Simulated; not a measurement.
## Redistribution: C3H3F3 + C4H4F2 → C3H4F2 + C4H3F3

Species: C3H3F3 `FC1CC1(F)F`, singlet; C4H4F2 `FC1=CC(F)C1`, singlet; C3H4F2 `FC1(F)CC1`, singlet; C4H3F3 `FC1=CC(F)C1F`, singlet. The partners trade F for H; both sit on C, so the bond types are kept.

Shapes, held fixed at every level: PBE0-D4/def2-TZVP. Programs: an electronic-structure code. The zero-point and thermal change to 298 K, harmonic and unscaled (PBE0-D4/def2-TZVP), is +0.7 kJ/mol.

```
               level                    kind  ΔH(298 K) (kJ/mol)  less CCSD(T)/CBS estimate core time (sum over the molecules)
         HF/def2-SVP            Hartree–Fock               -23.4                       +0.5                                  –
    SPW92/def2-TZVPP                     LDA               -19.3                       +4.6                               15 s
r2SCAN-D4/def2-TZVPP                meta-GGA               -22.6                       +1.3                               55 s
 B3LYP-D4/def2-TZVPP           global hybrid               -22.8                       +1.1                               48 s
 BHLYP-D4/def2-TZVPP           global hybrid               -24.0                       -0.1                               34 s
  wB97X-V/def2-TZVPP  range-separated hybrid               -22.8                       +1.1                               87 s
     CCSD/def2-TZVPP   coupled cluster or CI               -24.1                       -0.2                                  –
CCSD(T)/CBS estimate   coupled cluster or CI               -23.9                        0.0                             44 min
```

The highest level, CCSD(T)/CBS estimate, gives ΔH(298 K) = -23.9 kJ/mol; the levels span -24.1 to -19.3. The column of differences is taken from that level and isn't an error. No measured value is set beside it here. The CBS estimate extrapolates MP2 from def2-TZVPP and def2-QZVPP and adds CCSD(T) − MP2 in the triple-zeta set, cores frozen. Core time is wall time times threads, on shared x86 and Arm servers, and rough.

Time and hardware: 32 of the runs behind this (inputs of 9 to 10 atoms) took 0.8 s to 4.1 min of wall time each (median 4.7 s), on 2 to 4 threads of Arm Neoverse V2 (where recorded). Of these: BHLYP-D4/def2-TZVPP single point (4 runs), 1.8 to 3.2 s each; r2SCAN-D4/def2-TZVPP single point (4 runs), 2.9 to 5.5 s each; wB97X-V/def2-TZVPP single point (4 runs), 4.6 to 9 s each; CCSD(T)/def2-TZVPP single point (4 runs), 1.9 to 4.1 min each. The times give a sense of scale, and aren't a controlled comparison. Some hosts were shared, so the times are rough. The program was a development build.
